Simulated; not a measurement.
A set of 12 reactions (redistribution), with CCSD(T)/CBS values in kJ/mol:

```csv
reaction,ΔE
`BrB(Br)Br` + `NB1CCO1` → `NB(Br)Br` + `BrB1CCO1`,-38.5
`[NH2][Al]([OH])[Br]` + `C=N[SiH](N)[SiH3]` → `C=[N][Al]([NH2])[OH]` + `N[SiH]([SiH3])Br`,39.0
`[NH2][SnH]([F])[O][SiH3]` + `CC[SiH2]C` → `[CH3][SnH]([NH2])[F]` + `CC[SiH2]O[SiH3]`,-54.6
`FB(Cl)O[SiH3]` + `N#[C][GaH][F]` → `N#CB(F)Cl` + `[F][GaH][O][SiH3]`,61.6
`S[SiH2][GeH3]` + `S[S][GeH3]` → `[GeH3][S][GeH3]` + `S[SiH2]S`,-133.6
`O[C](F)(F)[GeH3]` + `CBCC` → `C[CH2][GeH3]` + `CBC(O)(F)F`,-16.6
`CCCBO` + `[AlH2][SiH2][GeH3]` → `CCC[BH][AlH2]` + `O[SiH2][GeH3]`,112.3
`C[N](C)[Ge]([F])([F])[F]` + `[SiH3][InH2]` → `[F][Ge]([F])([F])[SiH3]` + `C[N](C)[InH2]`,1.6
`C=NB(F)[SiH3]` + `C[SiH](O)[GaH2]` → `O[SiH]([SiH3])[GaH2]` + `C=NB(C)F`,-24.5
`[OH][Ge]([OH])([Cl])[Cl]` + `F[Si](F)(S)S` → `[OH][Ge]([OH])([SH])[Cl]` + `F[Si](F)(S)Cl`,-14.5
`C=N[SiH2][GeH3]` + `[Cl][SbH2]` → `[GeH3][SbH2]` + `C=N[SiH2]Cl`,-86.8
`B[SiH](F)C=C` + `[ZnH][Br]` → `B[SiH](F)Br` + `C=[CH][ZnH]`,82.1
```

Isolated molecules relaxed with PBE0-D4/def2-TZVP; ΔE leaves out vibrations. CCSD(T)/CBS adds triple-zeta CCSD(T) − MP2 to the extrapolated MP2 energy (def2 sets, frozen cores). This one scheme is used for every species. DFT in def2-TZVPP. B3LYP here is the variant with VWN-RPA as its local correlation; programs differ in this. Elements past krypton have def2 core potentials. For Br, Ga, Ge, In, Sb, Sn outer-core shells are correlated without core-valence functions, which leaves a few kJ/mol of doubt a bond. Scalar relativity is left out up to krypton. Each species was taken in one conformer, which may not be the lowest. Close contacts that the SMILES don't draw, and that count in the energies: Br···B 2.66 Å in `B[SiH](F)Br`.

(1) Give the mean, mean absolute and largest difference (level minus CCSD(T)/CBS, kJ/mol) for: PBE-D4, r2SCAN-D4, PBE0-D4, B3LYP-D4, ωB97X-V, ωB97M-V, r2SCAN, B3LYP, MP2/def2-TZVPP, SCS-MP2/def2-TZVPP, HF/def2-QZVPP, MP2/def2-QZVPP, HF/CBS(def2), MP2/CBS(def2). (An estimate is asked.)

The largest T1 diagnostic in the set is 0.017, for `C[N](C)[InH2]` (customary mark 0.02).

CCSD(T)/CBS is a level of theory with its own doubt, and the functionals carry their triple-zeta basis error, so these figures describe this set and don't rank the functionals.

Answers

(1) Computed: 
```csv
level,mean,mean absolute,largest
PBE-D4,0.8,8.5,-23.0
r2SCAN-D4,0.2,3.3,-10.1
PBE0-D4,1.8,4.2,9.2
B3LYP-D4,0.6,2.9,9.8
ωB97X-V,1.8,2.3,7.8
ωB97M-V,0.7,2.6,7.7
r2SCAN,0.2,3.4,-10.3
B3LYP,1.1,3.2,11.1
MP2/def2-TZVPP,-2.6,4.9,-13.1
SCS-MP2/def2-TZVPP,-1.3,3.6,-9.5
HF/def2-QZVPP,4.8,11.6,48.3
MP2/def2-QZVPP,-2.8,3.6,-11.2
HF/CBS(def2),4.8,11.7,48.5
MP2/CBS(def2),-3.0,3.6,-10.0
```

Wall times of runs on species here (3 to 15 atoms): PBE-D4/def2-TZVPP single point (48 runs), 0.95 to 11 s each on 2 to 4 threads, plus one NVIDIA H100 GPU for 2 of the runs; wB97X-V/def2-TZVPP single point (48 runs), 2.6 to 21 s each on 2 to 4 threads, plus one NVIDIA H100 GPU for 2 of the runs; MP2/def2-QZVPP single point (42 runs), 3.8 to 55 s each on 2 to 4 threads, plus one NVIDIA H100 GPU for 3 of the runs; PBE0-D4/def2-TZVP vibrational analysis (36 runs), 16 s to 4.6 min each on 2 to 4 threads, plus one NVIDIA H100 GPU for 2 of the runs. They ran on various AMD EPYC, Arm Neoverse and Intel Xeon processors (where recorded). Some hosts and some GPUs were shared, so the times are rough. The program was a development build.
